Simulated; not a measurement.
Values are calculated unless marked as measured or tabulated.
All-electron atom: the rhodium ion Rh+ in [Kr] 4d7 4f1 (not the ground configuration). Code: a radial shooting solver on a logarithmic mesh with Libxc functionals. Model: Dirac Kohn-Sham, exchange-only LDA, spin-unpolarised, spherical densities, finite nucleus; open shells fill j = l - 1/2 first; Fermi nuclear charge, rms radius 4.4945 fm.

Spin-orbit splittings of the eigenvalues, e(l+1/2) - e(l-1/2), with zeta = 2 splitting/(2l+1) and mean radii in bohr:

shell	occ.	splitting (eV)	zeta (eV)	<r> j=l-1/2	<r> j=l+1/2
2p	6	144.4	96.25	0.1204	0.1252
3p	6	24.84	16.56	0.3836	0.3944
3d	10	4.903	1.961	0.3687	0.3722
4p	6	3.994	2.663	1.054	1.085
4d	7	0.4438	0.1775	1.450	1.467
4f	1	0.00003886	0.00001110	9.114	9.114

Time and hardware: the run behind this needed 0.06 s (wall time) on one thread (processor not recorded).
